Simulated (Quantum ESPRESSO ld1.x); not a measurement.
Values are calculated unless marked as measured or tabulated.
Problem. These are the eigenvalues of the occupied orbitals of an atom or ion with whole-number occupations (eV). Level of theory: Dirac Kohn-Sham, PBE, spin-unpolarised, spherical densities, point nucleus (ld1.x of Quantum ESPRESSO 7.5).

orbital   eigenvalue
1s1/2    -141267.961
2s1/2     -31584.754
2p1/2     -30739.011
2p3/2     -25415.299
3s1/2     -11846.728
3p1/2     -11498.698
3p3/2     -10142.944
3d3/2      -9666.088
3d5/2      -9391.103

Which element is it, and in what charge state? The configuration may be excited. Open shells, if any, are shared by 2j + 1.

Solution. Z = 98, californium, charge +74: Cf74+ in [Ar] 3d6. The list shows which subshells hold electrons but not how many an open one holds; the 1s level, -5191.5 hartree, gives Z - s = 101.9 by -(Z - s)^2/2, which with screening and relativity narrows Z to a few neighbours, and the depths of the outer levels then fix element, charge and occupations together.

Timing: the calculation behind this took 1.6 s (wall time) on one thread (processor not recorded).
